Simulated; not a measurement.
The numbers below are computed, except where a source is named.
Question: U32+, configuration [Ar] 3d10 4s2 4p5.75 4d10 4f14 5p0.25 (fractional occupations, a model configuration). Code: a radial shooting solver on a logarithmic mesh with Libxc functionals. Model: scalar-relativistic Kohn-Sham, OLYP, spin-polarised, spherical densities, finite nucleus; open shells are filled with parallel spins first (spin-orbit coupling, left out, can overturn this in heavy ions); Fermi nuclear charge, rms radius 5.8571 fm. Some entries of the table are withheld. Estimate them.

orbital  occ.  eigenvalue (hartree)  <r^2> (bohr^2)
1s up       1             -4295.891       0.0002620
1s down     1             -4295.877       0.0002620
2s up       1             -832.5347        0.003910
2s down     1             -832.5264        0.003910
2p up       3             -698.3754        0.003492
2p down     3             -698.3626        0.003492
3s up       1             -235.8618         0.02497
3s down     1             -235.8514         0.02497
3p up       3             -198.5447         0.02672
3p down     3             -198.5332         0.02672
3d up       5             -166.2040         0.02220
3d down     5             -166.1930         0.02220
4s up       1             -84.64822          0.1132
4s down     1             -84.62371          0.1132
4p up       3             -72.27161          0.1305
4p down  2.75             -72.24630          0.1305
4d up       5             -59.85793          0.1393
4d down     5             -59.83279          0.1392
4f up       7             -46.79914             (1)
4f down     7             -46.77632             (2)
5p down     0             -36.59345             (3)
5p up    0.25             -36.58712             (4)

Answer: 
(1) 4f up <r^2> (bohr^2): 0.1311
(2) 4f down <r^2> (bohr^2): 0.1311
(3) 5p down <r^2> (bohr^2): 0.4788
(4) 5p up <r^2> (bohr^2): 0.4768

Cost: the run behind this needed 0.24 s on one thread (processor not recorded).
